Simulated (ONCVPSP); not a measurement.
americium: what ONCVPSP 4.0.1 does with a changed input

Command:

```bash
oncvpspr.x < Am.dat > Am.out
```

Input:

```
# ATOM AND REFERENCE CONFIGURATION
# atsym  z   nc   nv     iexc    psfile
  Am 95.00   13    5        4      upf
#
#   n    l    f
    1    0    2.00
    2    0    2.00
    2    1    6.00
    3    0    2.00
    3    1    6.00
    3    2   10.00
    4    0    2.00
    4    1    6.00
    4    2   10.00
    4    3   14.00
    5    0    2.00
    5    1    6.00
    5    2   10.00
    5    3    6.50
    6    0    2.00
    6    1    6.00
    6    2    0.50
    7    0    2.00
#
# PSEUDOPOTENTIAL AND OPTIMIZATION
# lmax
    3
#
#   l,   rc,      ep,       ncon, nbas, qcut
    0    2.65    0.00    3    7    3.90
    1    2.25    0.00    4    7    7.20
    2    3.20    0.00    4    9    4.30
    3    1.80    0.00    4    8   11.00
#
# LOCAL POTENTIAL
# lloc, lpopt,  rc(5),   dvloc0
    5    4    1.55    0.00
#
# VANDERBILT-KLEINMAN-BYLANDER PROJECTORs
# l, nproj, debl
    0    2    0.50
    1    2    2.80
    2    2    2.40
    3    1    1.50
#
# MODEL CORE CHARGE
# icmod, fcfact, rcfact
    3    1.50    1.50
#
# LOG DERIVATIVE ANALYSIS
# epsh1, epsh2, depsh
   -3.00    5.00    0.02
#
# OUTPUT GRID
# rlmax, drl
    6.00    0.01
#
# TEST CONFIGURATIONS
# ncnf
    4
# nvcnf
#   n    l    f
    5
    5    3    7.00
    6    0    2.00
    6    1    6.00
    6    2    0.00
    7    0    2.00
#
    5
    5    3    7.00
    6    0    2.00
    6    1    6.00
    6    2    0.00
    7    0    1.00
#
    5
    5    3    7.00
    6    0    2.00
    6    1    6.00
    6    2    0.00
    7    0    0.00
#
    5
    5    3    6.00
    6    0    2.00
    6    1    6.00
    6    2    1.00
    7    0    2.00
#
```

This is an input that runs to its end, with one change: lloc set to 5. The unchanged file is no sound one. Note: no bound ghost flagged; GHOST(+) flagged for s at 52.1 eV.

Question: How does the run end?

Answer: The program refuses the input: "test_data: must have 0 <= lloc <= lmax or lloc == 4".

```
ONCVPSP  (Optimized Norm-Conservinng Vanderbilt PSeudopotential)
relativistic version 4.0.1

test_data: must have 0 <= lloc <= lmax or lloc == 4
ERROR: test_data found   1 ERROR; stopping
```
